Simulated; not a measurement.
Am LXXV, configuration [Ar] 3d3.

Calculated with a radial shooting solver on a logarithmic mesh with Libxc functionals: Dirac Kohn-Sham, BLYP, spin-unpolarised, spherical densities, finite nucleus; open shells fill j = l - 1/2 first; Fermi nuclear charge, rms radius 5.9048 fm.

Energy parts (eV):
total: -657147.91
kinetic: 853274.40
electron-nucleus: -1572578.66
Hartree: 69791.12
exchange-correlation: -7634.78

Orbitals (lengths in bohr, moments of r in powers of bohr; r(90%) holds 90 % of the orbital's charge):
| orbital | occ. | eigenvalue (eV) | r(90%) | <r^4> | <1/r> | <r^2> |
|---|---|---|---|---|---|---|
| 1s1/2 | 2 | -131206.2 | 0.0242 | 1.651e-07 | 129.8 | 0.0002390 |
| 2s1/2 | 2 | -29612.75 | 0.0848 | 0.00002139 | 33.27 | 0.003459 |
| 2p1/2 | 2 | -28874.28 | 0.0731 | 0.00001204 | 33.23 | 0.002360 |
| 2p3/2 | 4 | -24326.28 | 0.0869 | 0.00002370 | 23.81 | 0.003485 |
| 3s1/2 | 2 | -11372.17 | 0.197 | 0.0006395 | 12.70 | 0.02068 |
| 3p1/2 | 2 | -11074.70 | 0.188 | 0.0005242 | 12.62 | 0.01829 |
| 3p3/2 | 4 | -9893.025 | 0.210 | 0.0008207 | 10.07 | 0.02317 |
| 3d3/2 | 3 | -9484.170 | 0.185 | 0.0004773 | 9.923 | 0.01683 |
| 3d5/2 | 0 | -9236.052 | 0.191 | 0.0005417 | 9.425 | 0.01808 |
| 4s1/2 | 0 | -5898.871 | 0.367 | 0.007944 | 6.369 | 0.07559 |
| 4p1/2 | 0 | -5767.939 | 0.361 | 0.007350 | 6.320 | 0.07202 |
| 4p3/2 | 0 | -5324.272 | 0.393 | 0.01031 | 5.337 | 0.08579 |

The highest occupied level is 3d3/2 at -9484.2 eV. For comparison, the ionisation energy in NIST's Atomic Spectra Database is 9560 eV (theoretical). In exact Kohn-Sham theory the highest level is minus the ionisation energy; the functional's error, spin-orbit coupling or QED terms that a run lacks, the filling of open shells and the uncertainty of a tabulated value can all part the two. The density falls to 0.001 e/bohr^3 at r = 0.46 bohr. Summed over all electrons, <r^2> = 0.2472 bohr^2, which gives a Langevin (diamagnetic) susceptibility term of -0.196 x 10^-6 cm^3/mol.

Beside tabulated values, note that spin-unpolarised runs miss the spin-polarisation part of the exchange energy of open shells.

The run behind this needed 0.08 s (wall time) on one thread (processor not recorded).
